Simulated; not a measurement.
Program: an electronic-structure code. Geometries: PBE0-D4/def2-TZVP. ΔE: electronic, gas phase. CCSD(T)/CBS is the MP2 limit (def2-TZVPP, def2-QZVPP) plus CCSD(T) − MP2 in def2-TZVPP, frozen cores. Functionals use def2-TZVPP. B3LYP here is the variant with VWN-RPA as its local correlation; programs differ in this. For Br outer-core shells are correlated without core-valence functions, which leaves a few kJ/mol of doubt a bond. Scalar relativity is left out up to krypton. Each species was taken in one conformer, which may not be the lowest.

Consider the ligand exchange at the Si–C bond: `[AlH2][O]C[SiH3]` + `O[SiH](Br)O[SiH3]` → `[SiH3]O[SiH](Br)O[SiH3]` + `C[O][AlH2]`.

`[AlH2][O]C[SiH3]`:

Z-matrix (Å, degrees):
```
C
O 1 1.407
Si 1 1.891 2 109.8
H 1 1.097 2 109.4 3 120.3
H 1 1.100 2 112.1 3 -121.9
Al 2 1.691 1 133.6 3 110.9
H 3 1.489 1 108.8 2 -59.5
H 3 1.490 1 110.3 2 -179.2
H 3 1.486 1 110.4 2 59.9
H 6 1.584 2 118.4 1 2.8
H 6 1.576 2 116.1 1 -177.5
```

`O[SiH](Br)O[SiH3]`:

```xyz
10

O     1.728    0.020   -1.776
Si    0.519   -0.738   -1.002
Br    1.349   -2.055    0.591
O    -0.506    0.292   -0.294
Si   -1.177    0.778    1.127
H     2.409    0.460   -1.264
H    -0.178   -1.555   -2.002
H    -0.128    1.337    2.016
H    -1.841   -0.367    1.797
H    -2.174    1.827    0.807
```

`[SiH3]O[SiH](Br)O[SiH3]`:

```xyz
13

Si   -1.743    1.556    0.857
O    -1.160    0.901   -0.536
Si    0.173    0.401   -1.294
Br    1.869    1.703   -0.682
O     0.531   -1.125   -0.909
Si    1.355   -2.078    0.150
H    -1.341    2.980    0.950
H    -3.220    1.446    0.813
H    -1.215    0.810    2.027
H    -0.019    0.511   -2.745
H     2.814   -1.927   -0.066
H     0.945   -3.479   -0.108
H     1.013   -1.699    1.544
```

`C[O][AlH2]`:

```xyz
8

C     0.202    0.534    1.125
O    -0.285    0.544   -0.185
Al   -0.299   -0.581   -1.440
H     0.933    1.337    1.261
H     0.687   -0.416    1.387
H    -0.617    0.703    1.832
H     0.357   -2.004   -1.196
H    -0.979   -0.117   -2.785
```

Q: Is it downhill or uphill in electronic energy at CCSD(T)/CBS, and by how much? (Best estimate.)

A: Computed: Downhill: ΔE = -29.4 kcal/mol.

Q: What do these levels give: PBE0-D4, B3LYP-D4, MP2/def2-TZVPP, SCS-MP2/def2-TZVPP, SCS-MP2/def2-QZVPP, HF/CBS(def2)? (Estimate.)

A: The calculation gave: PBE0-D4 -26.9, B3LYP-D4 -29.6, MP2/def2-TZVPP -29.9, SCS-MP2/def2-TZVPP -30.9, SCS-MP2/def2-QZVPP -31.1, HF/CBS(def2) -34.9 kcal/mol.

Largest T1 diagnostic among the species: 0.013.

The D4 term adds −0.8 kcal/mol with B3LYP and −0.6 kcal/mol with PBE0; it sums over pairs of atoms, weighted by their polarisabilities, and B3LYP, whose exchange is more repulsive, gets the larger term. In def2-TZVPP, CCSD(T) changes the Hartree–Fock value by +5.0 kcal/mol (the triples alone add +0.7 kcal/mol) and MP2 changes it by +4.3 kcal/mol. From PBE to PBE0 (25 % exact exchange), in def2-TZVPP and without D4, ΔE moves by −1.9 kcal/mol.

Wall-clock times of runs on species here (8 to 13 atoms): PBE0-D4/def2-TZVPP single point (4 runs), 0.9 to 4.9 s each on 2 to 4 threads, plus one NVIDIA H100 GPU for one of the runs; B3LYP-D4/def2-TZVPP single point (4 runs), 1.1 to 8 s each on 2 to 4 threads, plus one NVIDIA H100 GPU for one of the runs; MP2/def2-QZVPP single point (4 runs), 4.7 to 33 s each on 2 to 4 threads, plus one NVIDIA H100 GPU for one of the runs; PBE0-D4/def2-TZVP relaxation (4 runs), 7 s to 4.5 min each on 2 to 4 threads, plus one NVIDIA H100 GPU for one of the runs; CCSD(T)/def2-TZVPP single point (4 runs), 6 s to 9.1 min each on 2 to 4 threads, plus one NVIDIA H100 GPU for one of the runs; PBE0-D4/def2-TZVP vibrational analysis (3 runs), 27 s to 3.6 min each on 2 to 4 threads. They ran on various AMD EPYC and Arm Neoverse processors. The hosts and some GPUs were shared, and the program was a development build.
